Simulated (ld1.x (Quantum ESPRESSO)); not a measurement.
# Am (Z = 95): variants of one TM potential

Base potential:

Am (Z = 95), norm-conserving Troullier–Martins (Kleinman–Bylander form), made with ld1.x (Quantum ESPRESSO) 7.5 (revPBE, fully relativistic). Core [Rn], reference 5f7 6d0 7s1.75 7p0.25. Waves: 7p (bound): rc 3.40 bohr; 6d (bound, empty): rc 4.20 bohr; 5f (bound): rc 1.35 bohr; 7s (bound): rc 2.60 bohr. Local part: the s channel. Core correction: none.

Open shells are filled in proportion to 2j + 1 (rel_dist='average').

All-electron outer shells of the reference configuration (revPBE, scalar-relativistic, ld1.x):

```
shell  level (eV)  outermost node (bohr)  outermost maximum (bohr)
   6s      -51.23                   0.73                      1.26
   6p      -23.27                   0.83                      1.52
   7s       -4.08                   1.66                      3.43
   5f       -2.93                   0.41                      0.96
   6d       -1.43                   1.01                      2.42
   7p       -1.12                   2.14                      5.12
```

Cutoffs, loose and tight: the cutoffs (Ry, on a coarse ladder) from which the occupation-weighted sum of valence levels, in a spherical-Bessel basis at the reference potential, stays within 10 and 1 mRy of its value at 400 Ry. They do not see the model core or the augmentation charge, which bear on the density cutoff. Test errors are all-electron minus pseudo excitation energies from the reference, over the configurations 5f7 6d0 7s2 7p0; 5f7 6d0 7s1 7p0; 5f7 6d0 7s0 7p0; 5f7 6d0 7s1.5 7p0; 5f6 6d1 7s2 7p0; 5f6 6d1 7s1 7p0; 5f7 6d1 7s1 7p0. A dash means not determined; rows that change the core or the reference have their own tests. The largest error is taken over the tests solved by every variant that gives reliable tests at all: 5f7 6d0 7s0 7p0; 5f7 6d0 7s1 7p0; 5f7 6d0 7s1.5 7p0; 5f7 6d1 7s1 7p0.

A true bound ghost makes a file unfit for plane-wave use even where its test errors are small: the radial tests pick states by their node count and pass the ghost by. Where a test does run into it, the solver fails or the error is huge.

| change | outcome | cutoff, loose | cutoff, tight | bound ghosts | largest test error (meV) |
| --- | --- | --- | --- | --- | --- |
| base | generated | 140 Ry | 160 Ry | p3/2 | +286 |
| wave 6d (bound): rc 4.20 bohr becomes 6d (bound): rc 2.98 bohr | generated | 140 Ry | 160 Ry | p3/2 | +286 |
| wave 7p (bound): rc 3.40 bohr becomes 7p (bound): rc 3.28 bohr | generated | 140 Ry | 160 Ry | p3/2 | +286 |
| all radii scaled by about 0.87 (s 2.26, p 2.96, d 3.66, f 1.18 bohr) | generated | 160 Ry | 180 Ry | p1/2, p3/2, s (extra level of the local part) | +276 |
| core [Xe] 4f14 5d10, valence charge 17; reference 5f7 6s2 6p6 6d0 7s1 7p0; waves now 6s (bound): rc 0.75 bohr; 6d (bound): rc 4.00 bohr; 5f (bound): rc 1.05 bohr; 6p (bound): rc 2.85 bohr; local potential the p channel | failed: run_pseudo: Errors in PS-KS equation | – | – | – | – |
| wave 7s (bound): rc 2.60 bohr becomes 7s (bound): rc 4.00 bohr | generated | 140 Ry | 160 Ry | p3/2 | +250 |
| wave 5f (bound): rc 1.35 bohr becomes 5f (bound): rc 2.04 bohr | generated | 80 Ry | 120 Ry | p3/2 | +287 |
| functional PBEsol | generated | 140 Ry | 160 Ry | p3/2 | +189 |
| reference 5f6 6d1 7s2 7p0 | generated | 140 Ry | 160 Ry | none | -1816 |
| wave 7p (bound): rc 3.40 bohr becomes 7p (bound): rc 4.40 bohr | failed: run_pseudo: Errors in PS-KS equation | – | – | – | – |

Task: What comes out with this change to the base: local potential the p channel?

Result: outcome: generated, misses its reference levels by 0.45 eV; cutoff, loose: 140 Ry; cutoff, tight: 160 Ry; bound ghosts: s; largest test error (meV): +355.

Task: What comes out with this change to the base: core correction a·sin(br)/r model core inside 1.50 bohr?

Result: outcome: generated; cutoff, loose: 140 Ry; cutoff, tight: 160 Ry; bound ghosts: p3/2; largest test error (meV): -62.

Task: What comes out with this change to the base: scalar-relativistic?

Result: outcome: generated; cutoff, loose: 140 Ry; cutoff, tight: 160 Ry; bound ghosts: none; largest test error (meV): +282.

Run times: 13 timed runs behind this (2 unconverged or failed) lasted 0.85 to 5.1 s of wall time each (median 3.2 s), on one thread (processor not recorded).
